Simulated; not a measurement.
Reaction (substitution at a C–B bond): `CBBN` + `[NH2][Hf]([OH])([OH])[OH]` → `C[O][Hf]([NH2])([OH])[OH]` + `BBN`

Calculated with an electronic-structure code (gas phase, PBE0-D4/def2-TZVP geometries, no zero-point term in ΔE). CCSD(T)/CBS is the MP2 limit (def2-TZVPP, def2-QZVPP) plus CCSD(T) − MP2 in def2-TZVPP, frozen cores. Functionals use def2-TZVPP. def2 core potentials past Kr. For Hf outer-core shells are correlated without core-valence functions, which leaves a few kJ/mol of doubt a bond. Each species was taken in one conformer, which may not be the lowest.

```tsv
level	ΔE (kJ/mol)	difference from CCSD(T)/CBS
PBE-D4	96.5	-0.4
revPBE-D4	95.0	-1.9
BLYP-D4	88.6	-8.3
r2SCAN-D4	97.6	0.7
B97M-V	96.3	-0.6
r2SCANh-D4	97.9	1.0
r2SCAN0-D4	98.3	1.4
PBE-QIDH	96.9	0.0
PBE0	97.0	0.1
r2SCAN0	98.4	1.5
LC-ωPBE	97.6	0.7
HF/def2-SVP	70.7	-26.2
HF/def2-TZVPP	79.5	-17.4
SCS-MP2/def2-TZVPP	89.5	-7.4
CCSD/def2-TZVPP	90.9	-6.0
SCS-MP2/def2-QZVPP	92.6	-4.3
CCSD(T)/CBS	96.9	0
```

Largest T1 diagnostic among the species: 0.015.

In def2-TZVPP, CCSD(T) changes the Hartree–Fock value by +12.0 kJ/mol (the triples alone add +0.6 kJ/mol) and MP2 changes it by +17.5 kJ/mol. Leaving LDA and LC-ωPBE aside and taking each functional with its dispersion term where it has one, the values, not all of them listed here, spread over 9.8 kJ/mol, from BHLYP-D4 to r2SCAN0-D4. LDA lies +4.4 kJ/mol from PBE without D4. At CCSD(T), def2-SVP lies −18.6 kJ/mol from the extrapolated value and def2-TZVPP −5.3 kJ/mol.

CCSD(T)/CBS has its own doubt, a few kJ/mol and more with outer-core shells, so smaller differences from it don't rank the levels.

Wall times of runs on species here (8 to 13 atoms): BLYP-D4/def2-TZVPP single point (4 runs), 1.6 to 2.5 s each on 2 to 4 threads, plus one NVIDIA H100 GPU for one of the runs; PBE0-D4/def2-TZVP vibrational analysis (4 runs), 49 s to 2.5 min each on 2 to 4 threads, plus one NVIDIA H100 GPU for one of the runs. They ran on Arm Neoverse V1 or Arm Neoverse V2 (where recorded). Some hosts and some GPUs were shared, and the program was a development build.
